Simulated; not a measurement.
Reactions of `O[B](O)[SbH2]`.

Calculated with an electronic-structure code (gas phase, PBE0-D4/def2-TZVP geometries, no zero-point term in ΔE). CBS: MP2 limit from def2 TZ/QZ plus the TZ coupled-cluster correction, frozen cores. This one scheme is used for every species. Double bonds are as drawn, so ΔE can hold a change between cis and trans. DFT in def2-TZVPP. B3LYP here is the variant with VWN-RPA as its local correlation; programs differ in this. Elements past krypton have def2 core potentials. For Ge, I, Sb outer-core shells are correlated without core-valence functions, which leaves a few kJ/mol of doubt a bond. Scalar relativity is left out up to krypton. Each species was taken in one conformer, which may not be the lowest.

| reaction | CCSD(T)/CBS(def2) (kJ/mol) |
| --- | --- |
| `O[B](O)[SbH2]` + NH₃ → `[NH2][SbH2]` + `OBO` | 12 |
| `O[B](O)[SbH2]` + `[OH][GeH3]` → `OB(O)[O][GeH3]` + `[SbH3]` | -143 |
| `O[B](O)[SbH2]` + `CSS` → `CSSB(O)O` + `[SbH3]` | ? |
| `O[B](O)[SbH2]` + `C/C(O)=N\[SiH3]` → `C/C(O)=[N]\[SbH2]` + `OB(O)[SiH3]` | ? |
| `O[B](O)[SbH2]` + HCl → `[Cl][SbH2]` + `OBO` | -73 |
| `O[B](O)[SbH2]` + `CC(N)F` → `C[CH](N)[SbH2]` + `OB(O)F` | -152 |
| `O[B](O)[SbH2]` + `O=C/C=C\O` → `O[B-]1(O)OC=CC=[O+]1` + `[SbH3]` | ? |
| `O[B](O)[SbH2]` + `C1O[SiH2]O1` → `O[BH][SbH2]` + `O[SiH]1OCO1` | -16 |
| `O[B](O)[SbH2]` + `CC(=N)O` → `C/C(O)=[N]\[SbH2]` + `OBO` | 5 |
| `O[B](O)[SbH2]` + HI → `[SbH2][I]` + `OBO` | -106 |

Q: Fill in the missing values. (An estimate is asked.)

A: the program gave: `O[B](O)[SbH2]` + `CSS` → `CSSB(O)O` + `[SbH3]`: -77.3 kJ/mol; `O[B](O)[SbH2]` + `C/C(O)=N\[SiH3]` → `C/C(O)=[N]\[SbH2]` + `OB(O)[SiH3]`: +85.6 kJ/mol; `O[B](O)[SbH2]` + `O=C/C=C\O` → `O[B-]1(O)OC=CC=[O+]1` + `[SbH3]`: -95.4 kJ/mol.

Largest T1 diagnostic: 0.018, for `O=C/C=C\O`.

Wall times of runs on species here (2 to 13 atoms): PBE0-D4/def2-TZVPP single point (25 runs), 0.2 to 7 s each on 2 to 4 threads, plus one NVIDIA H100 GPU for one of the runs; PBE0-D4/def2-TZVP vibrational analysis (21 runs), 1.5 s to 7.9 min each on 2 to 4 threads. They ran on various AMD EPYC, Arm Neoverse and Intel Xeon processors (where recorded). Some hosts and some GPUs were shared, so the times are rough. The program was a development build.
